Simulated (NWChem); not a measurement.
System: C4H5NO; SMILES C1C(=NC1)C=O

Here is an NWChem input.

```
start job
memory heap 200 mb stack 900 mb global 1100 mb
geometry units angstroms noautosym nocenter noautoz
  O      0.323310    -2.325499     0.000000
  C     -0.515084    -1.461463     0.000000
  C     -0.188219    -0.018621     0.000000
  N     -1.041648     0.947502     0.000000
  C      0.065874     1.926504     0.000000
  C      1.088970     0.763676     0.000000
  H     -1.612809    -1.676583     0.000000
  H      0.053907     2.569720    -0.894310
  H      0.053907     2.569720     0.894310
  H      1.717952     0.658540    -0.896532
  H      1.717952     0.658540     0.896532
end
basis spherical
  * library 6-31g*
end
dft
  xc hfexch
  iterations 150
  mulliken
end
task dft energy
esp
  recalculate
  probe 0.07
  range 0.3
  factor 1.0
  spacing 0.02
end
task esp
```

Parts of the log:

```
             Northwest Computational Chemistry Package (NWChem) 7.3.0
             --------------------------------------------------------

                             Geometry "geometry" -> ""
                             -------------------------

 Output coordinates in angstroms (scale by  1.889725989 to convert to a.u.)

  No.       Tag          Charge          X              Y              Z
 ---- ---------------- ---------- -------------- -------------- --------------
    1 O                    8.0000     0.32331000    -2.32549900     0.00000000
    2 C                    6.0000    -0.51508400    -1.46146300     0.00000000
    3 C                    6.0000    -0.18821900    -0.01862100     0.00000000
    4 N                    7.0000    -1.04164800     0.94750200     0.00000000
    5 C                    6.0000     0.06587400     1.92650400     0.00000000
    6 C                    6.0000     1.08897000     0.76367600     0.00000000
    7 H                    1.0000    -1.61280900    -1.67658300     0.00000000
    8 H                    1.0000     0.05390700     2.56972000    -0.89431000
    9 H                    1.0000     0.05390700     2.56972000     0.89431000
   10 H                    1.0000     1.71795200     0.65854000    -0.89653200
   11 H                    1.0000     1.71795200     0.65854000     0.89653200

 Effective nuclear repulsion energy (a.u.)     213.1565813884

  xc_inp: hfexch multiplicative factor not found.

                                 NWChem DFT Module
                                 -----------------

 Summary of "ao basis" -> "ao basis" (spherical)
 ------------------------------------------------------------------------------
       Tag                 Description            Shells   Functions and Types
 ---------------- ------------------------------  ------  ---------------------
 O                           6-31g*                  6       14   3s2p1d
 C                           6-31g*                  6       14   3s2p1d
 N                           6-31g*                  6       14   3s2p1d
 H                           6-31g*                  2        2   2s

            General Information
            -------------------
          SCF calculation type: DFT
          Wavefunction type:  closed shell.
          No. of atoms     :    11
          No. of electrons :    44
           Alpha electrons :    22
            Beta electrons :    22
          Charge           :     0
          Spin multiplicity:     1
          Use of symmetry is: off; symmetry adaption is: off
          Maximum number of iterations: 150
          AO basis - number of functions:    94
                     number of shells:    46
          Convergence on energy requested:  1.00D-06
          Convergence on density requested:  1.00D-05
          Convergence on gradient requested:  5.00D-04

              XC Information
              --------------
                     Hartree-Fock (Exact) Exchange  1.000

      Superposition of Atomic Density Guess
      -------------------------------------

 Sum of atomic energies:        -282.18026977

      Non-variational initial energy
      ------------------------------

 Total energy =    -285.681905
 1-e energy   =    -804.634504
 2-e energy   =     305.796017
 HOMO         =      -0.284532
 LUMO         =      -0.087980

     ---------------------------------------------
      Total Density - Mulliken Population Analysis
     ---------------------------------------------

[...]

                     NWChem Electrostatic Potential Fit Module
                     -----------------------------------------

 Atom parameters

 Number of atoms is                                   11
 Number of basis functions is                         94

 Grid parameters

 Maximum number of grid points is                  41898
 Number of grid points is                          41897
 Grid range                                     0.300000 nm
 Grid spacing                                   0.020000 nm
 Probe radius                                   0.070000 nm
 Atom radius factor                             1.000000

 Atomic radii

    1    0.100000
    6    0.147000
    7    0.140000
    8    0.136000
 FASTESP  F
  using M.O. file = ./job.movecs

    Atom              Coordinates                           Charge

                                                  ESP

    1 O     0.032331   -0.232550    0.000000   -0.466649
    2 C    -0.051508   -0.146146    0.000000    0.349772
    3 C    -0.018822   -0.001862    0.000000    0.499136
    4 N    -0.104165    0.094750    0.000000   -0.640274
    5 C     0.006587    0.192650    0.000000    0.482583
    6 C     0.108897    0.076368    0.000000   -0.426433
    7 H    -0.161281   -0.167658    0.000000    0.035962
    8 H     0.005391    0.256972   -0.089431   -0.032015
    9 H     0.005391    0.256972    0.089431   -0.031992
   10 H     0.171795    0.065854   -0.089653    0.114887
   11 H     0.171795    0.065854    0.089653    0.115024
                                            ------------
                                               -0.000000

 Dipole moment                                  0.962237

 Quadrupole moment Qxx                          1.128507
                   Qyy                         -7.639931
                   Qzz                          6.511424

 RMS deviation kJ/mol                           0.063110

 RRMS %                                        25.717900
```

Level: Hartree-Fock/6-31G* (spherical d). Coordinates come from a PBE0/def2-SVP optimisation.
